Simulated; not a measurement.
All-electron atom: Pu19+ in [Xe] 4f14 5d7 (the NIST ground configuration). All-electron calculation, scalar-relativistic Kohn-Sham, PBE, spin-unpolarised, spherical densities, point nucleus. Program: a radial shooting solver on a logarithmic mesh with Libxc functionals.

Unscreened Slater integrals over Kohn-Sham orbitals (hartree). Empty in this configuration: 6s.

| integral | value |
|---|---|
| F0(5d,5d) | 1.1647 |
| F2(5d,5d) | 0.62221 |
| F4(5d,5d) | 0.42913 |
| F0(5d,5p) | 1.2237 |
| F2(5d,5p) | 0.64877 |
| G1(5d,5p) | 0.81394 |
| G3(5d,5p) | 0.51817 |
| F0(5d,5s) | 1.2727 |
| G2(5d,5s) | 0.58252 |
| F0(5d,4f) | 1.4583 |
| F2(5d,4f) | 0.42294 |
| F4(5d,4f) | 0.21120 |
| G1(5d,4f) | 0.12160 |
| G3(5d,4f) | 0.12939 |
| G5(5d,4f) | 0.10888 |
| F0(5d,6s) | 0.90326 |
| G2(5d,6s) | 0.15589 |
| F0(5p,5p) | 1.2966 |
| F2(5p,5p) | 0.70173 |
| F0(5p,5s) | 1.3590 |
| G1(5p,5s) | 0.90201 |
| F0(5p,4f) | 1.5894 |
| F2(5p,4f) | 0.50940 |
| G2(5p,4f) | 0.15681 |
| G4(5p,4f) | 0.14538 |
| F0(5p,6s) | 0.92593 |
| G1(5p,6s) | 0.097855 |
| F0(5s,5s) | 1.4364 |
| F0(5s,4f) | 1.7269 |
| G3(5s,4f) | 0.20151 |
| F0(5s,6s) | 0.94545 |
| G0(5s,6s) | 0.062408 |
| F0(4f,4f) | 2.6898 |
| F2(4f,4f) | 1.3941 |
| F4(4f,4f) | 0.90185 |
| F6(4f,4f) | 0.65723 |
| F0(4f,6s) | 1.0312 |
| G3(4f,6s) | 0.048638 |
| F0(6s,6s) | 0.78940 |

Derived for the open shells (J is the average intra-shell exchange parameter used in DFT+U). 5d: Racah B = F2/49 - 5 F4/441 = 0.007833 hartree, C = 35 F4/441 = 0.03406 hartree, C/B = 4.35, F4/F2 = 0.690, J = (F2 + F4)/14 = 0.07510 hartree.

The calculation behind this took 0.22 s of wall time on one thread (processor not recorded).
